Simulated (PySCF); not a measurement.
C2H5Te, charge +1, singlet, at a GFN2-xTB geometry (a state made from the parent by changing its charge) (all electrons, no relativity), atoms displaced at random by about 0.02 Å a coordinate; HF/STO-3G run with PySCF.

The PySCF input:
```python
from pyscf import gto, scf
from pyscf.geomopt import geometric_solver

mol = gto.M(
    atom='''
C     1.61402765   -0.01986827   -0.74256776
Te   -0.01763951   -0.05393167    0.33928693
C    -1.39244037    0.31094542   -1.24248913
H     2.55424453   -0.18295263   -0.23488986
H     1.65213378    0.13803190   -1.83059184
H    -1.97947479    1.21429392   -0.97715543
H    -0.88776747    0.40343114   -2.15821556
H    -2.10764426   -0.53346162   -1.25993445
''',
    basis='sto-3g',
    charge=1,
    verbose=3,
)

def method(m):
    mf = scf.RHF(m)
    return mf

conv, mol_eq = geometric_solver.kernel(method(mol), maxsteps=100, coordsys='cart')
print('optimisation converged:', conv)
print(mol_eq.tostring(format='xyz'))
mf = method(mol_eq)
mf.kernel()
```

Q: What does PySCF print? Leave out banner, timings and long lists.

A: 
```
Custom engine selected.
Bonds will be generated from interatomic distances less than 1.20 times sum of covalent radii
24 Cartesian coordinates being used
Internal coordinate system (atoms numbered from 1):
Cartesian-X 1
Cartesian-Y 1
Cartesian-Z 1
Cartesian-X 2
Cartesian-Y 2
Cartesian-Z 2
Cartesian-X 3
Cartesian-Y 3
Cartesian-Z 3
Cartesian-X 4
Cartesian-Y 4
Cartesian-Z 4
Cartesian-X 5
Cartesian-Y 5
Cartesian-Z 5
Cartesian-X 6
Cartesian-Y 6
Cartesian-Z 6
Cartesian-X 7
Cartesian-Y 7
Cartesian-Z 7
Cartesian-X 8
Cartesian-Y 8
Cartesian-Z 8
<class 'geometric.internal.CartesianX'> : 8
<class 'geometric.internal.CartesianY'> : 8
<class 'geometric.internal.CartesianZ'> : 8
> ===== Optimization Info: ====
> Job type: Energy minimization
> Maximum number of optimization cycles: 100
> Initial / maximum trust radius (Angstrom): 0.100 / 0.300
> Convergence Criteria:
> Will converge when all 5 criteria are reached:
>  |Delta-E| < 1.00e-06
>  RMS-Grad  < 3.00e-04
>  Max-Grad  < 4.50e-04
>  RMS-Disp  < 1.20e-03
>  Max-Disp  < 1.80e-03
> === End Optimization Info ===

Geometry optimization cycle 1
Cartesian coordinates (Angstrom)
 Atom        New coordinates             dX        dY        dZ
   C   1.614028  -0.019868  -0.742568    0.000000  0.000000  0.000000
  Te  -0.017640  -0.053932   0.339287    0.000000  0.000000  0.000000
   C  -1.392440   0.310945  -1.242489    0.000000  0.000000  0.000000
   H   2.554245  -0.182953  -0.234890    0.000000  0.000000  0.000000
   H   1.652134   0.138032  -1.830592    0.000000  0.000000  0.000000
   H  -1.979475   1.214294  -0.977155    0.000000  0.000000  0.000000
   H  -0.887767   0.403431  -2.158216    0.000000 -0.000000  0.000000
   H  -2.107644  -0.533462  -1.259934    0.000000  0.000000  0.000000

WARN: Mole.unit (angstrom) is changed to Bohr

converged SCF energy = -6624.59553090081
--------------- RHF_Scanner gradients ---------------
         x                y                z
0 C     0.0270272568     0.0003055480    -0.0092339311
1 Te    -0.0200727593    -0.0000971043     0.0074215066
2 C     0.0539040007     0.0034099732    -0.0421195512
3 H    -0.0155288398     0.0008745106     0.0009211755
4 H    -0.0019674447     0.0002915960    -0.0044051003
5 H    -0.0145383176     0.0138531648     0.0117685058
6 H    -0.0148480078    -0.0054382323     0.0303246217
7 H    -0.0139758882    -0.0131994561     0.0053227731
----------------------------------------------
cycle 1: E = -6624.5955309  dE = -6624.6  norm(grad) = 0.0913266
Step    0 : Gradient = 3.229e-02/6.849e-02 (rms/max) Energy = -6624.5955309008
[...]
Geometry optimization cycle 2
Cartesian coordinates (Angstrom)
 Atom        New coordinates             dX        dY        dZ
   C   1.585423  -0.020192  -0.732795   -0.028604 -0.000323  0.009773
  Te   0.003605  -0.053829   0.331432    0.021244  0.000103 -0.007855
   C  -1.449490   0.307336  -1.197912   -0.057050 -0.003609  0.044577
   H   2.570680  -0.183878  -0.235865    0.016435 -0.000926 -0.000975
   H   1.654216   0.137723  -1.825930    0.002082 -0.000309  0.004662
   H  -1.964088   1.199632  -0.989611    0.015387 -0.014662 -0.012455
   H  -0.872053   0.409187  -2.190310    0.015714  0.005756 -0.032094
   H  -2.092853  -0.519492  -1.265568    0.014791  0.013970 -0.005633
converged SCF energy = -6624.59256020713
--------------- RHF_Scanner gradients ---------------
         x                y                z
0 C    -0.0289459919     0.0026606535     0.0046007430
1 Te     0.0113817326     0.0004777387    -0.0121619322
2 C    -0.0714564286    -0.0016873389     0.0561178101
3 H     0.0140916162    -0.0032992477     0.0116275044
4 H     0.0019489719     0.0009761122    -0.0101944515
5 H     0.0189232566    -0.0268474744    -0.0065681298
6 H     0.0295406754     0.0026407899    -0.0437965747
7 H     0.0245161678     0.0250787666     0.0003750307
----------------------------------------------
cycle 2: E = -6624.59256021  dE = 0.00297069  norm(grad) = 0.122495
Step    1 : Displace = 3.417e-02/7.249e-02 (rms/max) Trust = 1.000e-01 (=) Grad = 4.331e-02/9.087e-02 (rms/max) E (change) = -6624.5925602071 (+2.971e-03) Quality = -0.356
Along Cartesian-X 3 -0.590
[...]
Geometry optimization cycle 3
Cartesian coordinates (Angstrom)
 Atom        New coordinates             dX        dY        dZ
   C   1.596710  -0.021287  -0.734486    0.011286 -0.001096 -0.001691
  Te  -0.000636  -0.054022   0.336257   -0.004241 -0.000194  0.004824
   C  -1.421360   0.307956  -1.220008    0.028130  0.000620 -0.022096
   H   2.565235  -0.182546  -0.240645   -0.005445  0.001333 -0.004780
   H   1.653459   0.137318  -1.821664   -0.000757 -0.000406  0.004266
   H  -1.971532   1.210335  -0.987167   -0.007444  0.010703  0.002443
   H  -0.883838   0.408219  -2.173012   -0.011784 -0.000968  0.017298
   H  -2.102598  -0.529484  -1.265833   -0.009746 -0.009992 -0.000265
converged SCF energy = -6624.59913771196
--------------- RHF_Scanner gradients ---------------
         x                y                z
0 C    -0.0071409850     0.0017046461    -0.0022742779
1 Te     0.0006456242     0.0001181186    -0.0036067754
2 C    -0.0073981377    -0.0004978512     0.0112510561
3 H     0.0012322166    -0.0012944723     0.0061774060
4 H     0.0007251651     0.0003200461    -0.0047190952
5 H     0.0008926744    -0.0024574812     0.0018538165
6 H     0.0080157361    -0.0004837417    -0.0100796956
7 H     0.0030277062     0.0025907356     0.0013975656
----------------------------------------------
cycle 3: E = -6624.59913771  dE = -0.0065775  norm(grad) = 0.0226389
Step    2 : Displace = 1.709e-02/3.578e-02 (rms/max) Trust = 1.709e-02 (-) Grad = 8.004e-03/1.347e-02 (rms/max) E (change) = -6624.5991377120 (-6.578e-03) Quality = 1.063
Along Cartesian-X 3 0.582
[...]
Geometry optimization cycle 4
Cartesian coordinates (Angstrom)
 Atom        New coordinates             dX        dY        dZ
   C   1.602235  -0.023171  -0.730963    0.005525 -0.001884  0.003523
[...]
Step    9 : Displace = 1.501e-03/2.595e-03 (rms/max) Trust = 1.933e-01 (+) Grad = 5.954e-04/1.081e-03 (rms/max) E (change) = -6624.5998194616 (-4.725e-06) Quality = 0.928
converged SCF energy = -6624.59982146807
Step   10 : Displace = 4.220e-04/9.510e-04 (rms/max) Trust = 2.734e-01 (+) Grad = 2.251e-04/3.466e-04 (rms/max) E (change) = -6624.5998214681 (-2.006e-06) Quality = 1.364
converged SCF energy = -6624.59982256858
Step   11 : Displace = 4.789e-04/9.911e-04 (rms/max) Trust = 3.000e-01 (+) Grad = 2.351e-04/3.491e-04 (rms/max) E (change) = -6624.5998225686 (-1.101e-06) Quality = 1.491
converged SCF energy = -6624.5998240254
Step   12 : Displace = 9.071e-04/1.824e-03 (rms/max) Trust = 3.000e-01 (=) Grad = 3.725e-04/6.073e-04 (rms/max) E (change) = -6624.5998240254 (-1.457e-06) Quality = 1.472
converged SCF energy = -6624.5998258139
Step   13 : Displace = 1.623e-03/3.190e-03 (rms/max) Trust = 3.000e-01 (=) Grad = 4.692e-04/6.869e-04 (rms/max) E (change) = -6624.5998258139 (-1.789e-06) Quality = 1.204
converged SCF energy = -6624.59982738406
Step   14 : Displace = 1.475e-03/2.798e-03 (rms/max) Trust = 3.000e-01 (=) Grad = 3.314e-04/5.266e-04 (rms/max) E (change) = -6624.5998273841 (-1.570e-06) Quality = 1.207
converged SCF energy = -6624.59982862226
Step   15 : Displace = 8.337e-04/1.392e-03 (rms/max) Trust = 3.000e-01 (=) Grad = 1.992e-04/4.693e-04 (rms/max) E (change) = -6624.5998286223 (-1.238e-06) Quality = 1.501
converged SCF energy = -6624.59982984946
[...]
3 H    -0.0000518334     0.0000088818     0.0000351921
4 H    -0.0000071573     0.0000564045    -0.0003213506
5 H     0.0001791873    -0.0000389660     0.0000801981
6 H    -0.0002924148     0.0000726263    -0.0001372690
7 H     0.0001528001    -0.0000322621     0.0001160560
----------------------------------------------
cycle 17: E = -6624.59982985  dE = -1.2272e-06  norm(grad) = 0.00073265
Step   16 : Displace = 9.912e-04/1.844e-03 (rms/max) Trust = 3.000e-01 (=) Grad = 2.590e-04/4.285e-04 (rms/max) E (change) = -6624.5998298495 (-1.227e-06) Quality = 1.398
Along Cartesian-X 7 0.566
[...]
Geometry optimization cycle 18
Cartesian coordinates (Angstrom)
 Atom        New coordinates             dX        dY        dZ
   C   1.604320  -0.027645  -0.713909   -0.000668  0.000075 -0.000005
  Te  -0.001872  -0.055128   0.352014   -0.000372 -0.000062  0.000599
   C  -1.419439   0.305709  -1.225658    0.000168 -0.000098  0.000130
   H   2.594230  -0.178647  -0.272239   -0.000252  0.000203 -0.000891
   H   1.625315   0.136409  -1.797072   -0.001378  0.000072 -0.000108
   H  -1.968508   1.214425  -1.003088    0.000404  0.000275 -0.000345
   H  -0.891893   0.413233  -2.167659    0.001809 -0.000256  0.001066
   H  -2.106713  -0.531868  -1.278948    0.000291 -0.000209 -0.000446
converged SCF energy = -6624.59983086324
--------------- RHF_Scanner gradients ---------------
         x                y                z
0 C     0.0001173981    -0.0000967757     0.0004785631
1 Te    -0.0001018304     0.0000103073     0.0000101188
2 C    -0.0001374509    -0.0000272449    -0.0002940362
3 H    -0.0000378825     0.0000120318    -0.0000066192
4 H    -0.0000006207     0.0000642183    -0.0003919529
5 H     0.0001792957     0.0000643283     0.0001184210
6 H    -0.0001763185     0.0000653365    -0.0000461146
7 H     0.0001574092    -0.0000922016     0.0001316201
----------------------------------------------
cycle 18: E = -6624.59983086  dE = -1.01378e-06  norm(grad) = 0.000816462
Step   17 : Displace = 1.059e-03/2.115e-03 (rms/max) Trust = 3.000e-01 (=) Grad = 2.887e-04/5.022e-04 (rms/max) E (change) = -6624.5998308632 (-1.014e-06) Quality = 1.521
Along Cartesian-X 7 0.604
[...]
Geometry optimization cycle 19
Cartesian coordinates (Angstrom)
 Atom        New coordinates             dX        dY        dZ
   C   1.603369  -0.027505  -0.714049   -0.000951  0.000140 -0.000140
  Te  -0.002190  -0.055243   0.352871   -0.000318 -0.000115  0.000857
   C  -1.419012   0.305594  -1.225283    0.000427 -0.000115  0.000375
   H   2.593829  -0.178366  -0.273494   -0.000400  0.000282 -0.001255
   H   1.623345   0.136483  -1.797057   -0.001970  0.000074  0.000015
   H  -1.968136   1.214636  -1.003697    0.000372  0.000211 -0.000609
   H  -0.889361   0.412806  -2.166159    0.002532 -0.000427  0.001500
   H  -2.106404  -0.531918  -1.279690    0.000309 -0.000050 -0.000743
converged SCF energy = -6624.59983198226
--------------- RHF_Scanner gradients ---------------
         x                y                z
0 C     0.0000657748    -0.0000537823     0.0003050976
1 Te    -0.0001226963     0.0000234113    -0.0000579311
2 C    -0.0001589052    -0.0000562162    -0.0002342887
3 H     0.0000015061     0.0000092785    -0.0000312988
4 H     0.0000009207     0.0000334545    -0.0002301980
5 H     0.0001273164     0.0001455682     0.0001262484
6 H    -0.0000141828     0.0000428286     0.0000136584
7 H     0.0001002663    -0.0001445426     0.0001087122
----------------------------------------------
cycle 19: E = -6624.59983198  dE = -1.11902e-06  norm(grad) = 0.000596714
Step   18 : Displace = 1.495e-03/2.974e-03 (rms/max) Trust = 3.000e-01 (=) Grad = 2.110e-04/3.167e-04 (rms/max) E (change) = -6624.5998319823 (-1.119e-06) Quality = 1.360
Along Cartesian-X 7 0.599
[...]
Geometry optimization cycle 20
Cartesian coordinates (Angstrom)
 Atom        New coordinates             dX        dY        dZ
   C   1.602845  -0.027411  -0.714212   -0.000524  0.000095 -0.000163
  Te  -0.002196  -0.055338   0.353425   -0.000006 -0.000095  0.000553
   C  -1.418605   0.305546  -1.224918    0.000407 -0.000049  0.000365
   H   2.593570  -0.178216  -0.274177   -0.000260  0.000150 -0.000683
   H   1.622236   0.136517  -1.796981   -0.001109  0.000034  0.000076
   H  -1.968098   1.214576  -1.004162    0.000038 -0.000060 -0.000466
   H  -0.888005   0.412515  -2.165323    0.001357 -0.000291  0.000836
   H  -2.106307  -0.531702  -1.280209    0.000097  0.000215 -0.000519
converged SCF energy = -6624.59983251811
--------------- RHF_Scanner gradients ---------------
         x                y                z
0 C     0.0000058851    -0.0000032808     0.0000578402
1 Te    -0.0000799947     0.0000203293    -0.0000817620
2 C    -0.0000883222    -0.0000366078    -0.0000972428
3 H     0.0000224419     0.0000048552    -0.0000227897
4 H    -0.0000018040    -0.0000046833    -0.0000083112
5 H     0.0000593938     0.0001207434     0.0000847439
6 H     0.0000524255     0.0000191269     0.0000101109
7 H     0.0000299746    -0.0001204829     0.0000574107
----------------------------------------------
cycle 20: E = -6624.59983252  dE = -5.35842e-07  norm(grad) = 0.000289554
Step   19 : Displace = 8.581e-04/1.620e-03 (rms/max) Trust = 3.000e-01 (=) Grad = 1.024e-04/1.590e-04 (rms/max) E (change) = -6624.5998325181 (-5.358e-07) Quality = 1.332
Along Cartesian-X 7 0.559
[...]
Converged! =D

optimisation converged: True
8
XYZ from PySCF
C           1.60284504       -0.02741078       -0.71421218
Te         -0.00219639       -0.05533754        0.35342468
C          -1.41860509        0.30554574       -1.22491802
H           2.59356958       -0.17821600       -0.27417682
H           1.62223626        0.13651735       -1.79698100
H          -1.96809811        1.21457621       -1.00416208
H          -0.88800466        0.41251548       -2.16532263
H          -2.10630707       -0.53170228       -1.28020904
converged SCF energy = -6624.59983251814
```
